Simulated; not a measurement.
**Ligand exchange: SiH(CH3)3 + C2H4ClI → SiH(CH3)2I + C3H7Cl**

Species: SiH(CH3)3 (trimethylsilane), singlet; C2H4ClI `CC(Cl)I`, singlet; SiH(CH3)2I, singlet; C3H7Cl (2-chloropropane) `CC(C)Cl`, singlet. The partners trade CH3 for I: Si–CH3 and C–I bonds give way to Si–I and C–CH3.

Shapes, held fixed at every level: PBE0-D4/def2-TZVP. Programs: an electronic-structure code. The zero-point and thermal change to 298 K, harmonic and unscaled (PBE0-D4/def2-TZVP), is +6.5 kJ/mol.

```csv
level,kind,ΔH(298 K) (kJ/mol),less CCSD(T)/def2-TZVPP,core time (sum over the molecules)
SPW92/def2-TZVPP,LDA,-112.1,-0.6,21 s
r2SCAN-D4/def2-TZVPP,meta-GGA,-114.0,-2.5,78 s
B3LYP-D4/def2-TZVPP,global hybrid,-109.8,+1.7,79 s
PBE0-D4/def2-TZVPP,global hybrid,-117.0,-5.5,49 s
r2SCAN0-D4/def2-TZVPP,global hybrid,-121.2,-9.7,81 s
wB97X-V/def2-TZVPP,range-separated hybrid,-117.1,-5.6,2.1 min
B2PLYP/def2-TZVPP,double hybrid,-112.2,-0.7,91 s
CCSD(T)/def2-TZVPP,coupled cluster or CI,-111.5,0.0,46 min
```

The highest level, CCSD(T)/def2-TZVPP, gives ΔH(298 K) = -111.5 kJ/mol; the levels span -121.2 to -109.8. The column of differences is taken from that level and isn't an error. No measured value is set beside it here. For atoms past krypton def2 sets carry core potentials with scalar relativity. Outer-core shells of I are correlated in most correlated rows, in sets that cover them unevenly. Core time is wall time times threads, on shared x86 and Arm servers, and rough.

Run times: 36 timed runs behind this (inputs of 8 to 14 atoms) took 1.1 s to 6.8 min of wall time each (median 6.8 s), on 2 to 4 threads of Arm Neoverse V1 or Arm Neoverse V2 (where recorded). For example: PBE0-D4/def2-TZVPP single point (4 runs), 2.4 to 4.7 s each; CCSD(T)/def2-TZVPP single point (4 runs), 1.7 to 6.8 min each. Each time covers all that its run computed. Some hosts were shared with other jobs. The program was a development build.
